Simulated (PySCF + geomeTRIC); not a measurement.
Method: PBE0-D3(BJ)/def2-TZVP run with PySCF + geomeTRIC. fastk is a local helper that only speeds up exchange builds. No frequencies were computed at this level; a stability line speaks of the orbitals, not of the geometry.

```python
import json, numpy as np
from pyscf import gto, dft
from fastk import lowrank_exchange
atoms = """
O      0.073783     1.652575     0.028734
In     0.221856    -0.295454     0.043315
O      2.036544    -0.862857     0.425914
S     -1.658960    -1.737498    -0.364439
H     -0.777641     2.031823    -0.176817
H      2.587947    -0.087928     0.547490
H     -2.483529    -0.700661    -0.504198
"""
def scf(charge, spin, dm0=None):
    mol = gto.M(atom=atoms, basis='def2-tzvp', ecp={'In': 'def2-tzvp'}, charge=charge, spin=spin, verbose=3, max_memory=3780)
    mf = dft.KS(mol, xc='pbe0').density_fit(auxbasis="def2-universal-jkfit")
    mf.disp = 'd3bj'
    mf.grids.level = 3
    mf.conv_tol = 1e-8
    mf.max_cycle = 60
    mf.kernel(dm0)
    if not mf.converged:
        mf = mf.newton().run(mf.mo_coeff, mf.mo_occ).undo_soscf()
    return mf
mf = scf(0, 0)
from pyscf.geomopt.geometric_solver import kernel as optimize
path = []
done, mol = optimize(mf, maxsteps=80, assert_convergence=False, callback=lambda env: path.append((env["energy"], bool(env["g_scanner"].converged))))
res = dict(converged=bool(done and path[-1][1]), energy=path[-1][0], path=[e for e, c in path], xyz=mol.atom_coords(unit="Angstrom").tolist(), nao=mol.nao)
json.dump(res, open("result.json", "w"))
```

Output:

```
converged SCF energy = -740.430374501178
Geometry optimization cycle 1
converged SCF energy = -740.430374501157
cycle 1: E = -740.430374501  dE = -740.43  norm(grad) = 0.0319394
Geometry optimization cycle 2
converged SCF energy = -740.431539713359
cycle 2: E = -740.431539713  dE = -0.00116521  norm(grad) = 0.00709848
Geometry optimization cycle 3
converged SCF energy = -740.431708440357
cycle 3: E = -740.43170844  dE = -0.000168727  norm(grad) = 0.00280073
Geometry optimization cycle 4
converged SCF energy = -740.431799309817
cycle 4: E = -740.43179931  dE = -9.08695e-05  norm(grad) = 0.00201715
Geometry optimization cycle 5
converged SCF energy = -740.431837935764
cycle 5: E = -740.431837936  dE = -3.86259e-05  norm(grad) = 0.00144639
Geometry optimization cycle 6
converged SCF energy = -740.43185762232
cycle 6: E = -740.431857622  dE = -1.96866e-05  norm(grad) = 0.000999836
Geometry optimization cycle 7
converged SCF energy = -740.431866437817
cycle 7: E = -740.431866438  dE = -8.8155e-06  norm(grad) = 0.000631864
Geometry optimization cycle 8
converged SCF energy = -740.431869554012
cycle 8: E = -740.431869554  dE = -3.11619e-06  norm(grad) = 0.000233844
Geometry optimization cycle 9
converged SCF energy = -740.431870245623
cycle 9: E = -740.431870246  dE = -6.91611e-07  norm(grad) = 7.43825e-05
Geometry optimization cycle 10
converged SCF energy = -740.431870368962
cycle 10: E = -740.431870369  dE = -1.23339e-07  norm(grad) = 7.67733e-05
<class 'geometric.internal.Distance'> : 6
<class 'geometric.internal.Angle'> : 5
<class 'geometric.internal.OutOfPlane'> : 1
<class 'geometric.internal.Dihedral'> : 6
<class 'geometric.internal.TranslationX'> : 1
<class 'geometric.internal.TranslationY'> : 1
<class 'geometric.internal.TranslationZ'> : 1
<class 'geometric.internal.RotationA'> : 1
<class 'geometric.internal.RotationB'> : 1
<class 'geometric.internal.RotationC'> : 1
Step    0 : Gradient = 1.207e-02/2.353e-02 (rms/max) Energy = -740.4303745012
Step    1 : Displace = 3.931e-02/5.807e-02 (rms/max) Trust = 1.000e-01 (=) Grad = 2.683e-03/4.447e-03 (rms/max) E (change) = -740.4315397134 (-1.165e-03) Quality = 0.822
Step    2 : Displace = 9.496e-03/1.251e-02 (rms/max) Trust = 1.414e-01 (+) Grad = 1.059e-03/1.791e-03 (rms/max) E (change) = -740.4317084404 (-1.687e-04) Quality = 1.381
Step    3 : Displace = 1.319e-02/1.850e-02 (rms/max) Trust = 2.000e-01 (+) Grad = 7.624e-04/1.437e-03 (rms/max) E (change) = -740.4317993098 (-9.087e-05) Quality = 1.317
Step    4 : Displace = 1.327e-02/1.660e-02 (rms/max) Trust = 2.828e-01 (+) Grad = 5.467e-04/8.794e-04 (rms/max) E (change) = -740.4318379358 (-3.863e-05) Quality = 1.368
Step    5 : Displace = 1.189e-02/1.452e-02 (rms/max) Trust = 3.000e-01 (+) Grad = 3.779e-04/6.836e-04 (rms/max) E (change) = -740.4318576223 (-1.969e-05) Quality = 1.362
Step    6 : Displace = 7.927e-03/1.220e-02 (rms/max) Trust = 3.000e-01 (=) Grad = 2.388e-04/4.822e-04 (rms/max) E (change) = -740.4318664378 (-8.815e-06) Quality = 1.378
Step    7 : Displace = 4.338e-03/8.457e-03 (rms/max) Trust = 3.000e-01 (=) Grad = 8.838e-05/1.652e-04 (rms/max) E (change) = -740.4318695540 (-3.116e-06) Quality = 1.363
Step    8 : Displace = 2.118e-03/3.639e-03 (rms/max) Trust = 3.000e-01 (=) Grad = 2.811e-05/6.170e-05 (rms/max) E (change) = -740.4318702456 (-6.916e-07) Quality = 1.364
Step    9 : Displace = 1.067e-03/1.602e-03 (rms/max) Trust = 3.000e-01 (=) Grad = 2.902e-05/4.945e-05 (rms/max) E (change) = -740.4318703690 (-1.233e-07) Quality = 1.012
Converged! =D
```

Cost: roughly 2.9 core-minutes.
